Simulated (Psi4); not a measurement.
I$_{2}$Sn, charge -1, doublet, geometry from GFN2-xTB (such geometries of metal compounds can be far from the true shape) (a state made from the parent by changing its charge; the spin is typed, not shown lowest) (all electrons, no relativity) (a gas-phase anion, which may not be bound at this level). Base run: PBE0/STO-3G (Psi4).

Here is a job for Psi4.
```
memory 2 GB

molecule mol {
-1 2
  Sn   -0.000629   -0.004605    1.211757
  I     1.134634   -1.926714   -0.578325
  I    -1.134041    1.931058   -0.564842
}

set basis sto-3g
set reference uks
set scf_type pk

energy('pbe0')
print_variables()
```

The base run was repeated with changes; each row names its change, and settings that it needs were set with it.

| change | ΔE vs base (eV) | <S^2> | SCF cycles |
|---|---|---|---|
| base | 0.00 | 0.752 | 6 |
| charge = 1; multiplicity = 2 | 5.02 | 0.760 | 9 |
| charge = 0; multiplicity = 1 | -1.42 | 0.000 | 7 |
| charge = -1; multiplicity = 6 | 11.01 | 8.750 | 10 |
| charge = -2; multiplicity = 1 | 9.69 | 0.000 | 5 |
| charge = 0; multiplicity = 3 | 0.21 | 2.004 | 8 |
| charge = -1; multiplicity = 4 | 4.70 | 3.750 | 7 |

Open shells are given as the SCF converged; they aren't shown to be the lowest states, and a large step between rows can be another state.

All states are at the same geometry, so the differences are vertical. Another spin state of an ion may lie lower. Anions depend strongly on diffuse functions, and one that lies above the neutral species isn't bound at this level. A row whose <S^2> is well above S(S+1) is a mixture of spin states.
